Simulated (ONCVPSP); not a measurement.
## LDA (Perdew-Wang 92) ONCV dataset for C, scalar-relativistic all-electron reference.

ONCVPSP 4.0.1 input, shortened (lines: element, Z, core and valence counts, functional; n l f; lmax; l rc ep ncon nbas qcut; lloc lpopt rc5 dvloc0; l nproj debl; icmod fcfact rcfact), LDA (Perdew-Wang 92), scalar-relativistic:

```
  C 6.00    1    2  -001012      upf
    1    0    2.00
    2    0    2.00
    2    1    2.00
    2
    0    0.80    0.00    4    7    7.80
    1    2.75    0.00    4    7    6.10
    2    2.25    0.22    4    8    5.10
    4    5    0.65    1.00
    0    1    1.20
    1    2    1.80
    2    1    3.00
    2    0.55    1.10
```

Question: Does the generator finish with these settings?

Answer: No. ONCVPSP 4.0.1 stopped with "optimize: ERROR ps0norm > uunorm, code will stop": the continuity conditions at rc already need more norm inside rc than the all-electron wave has, so norm conservation cannot be met. It happened in the s channel.

Run time: the ONCVPSP run behind this lasted 0.25 s of wall time on one thread (processor not recorded).
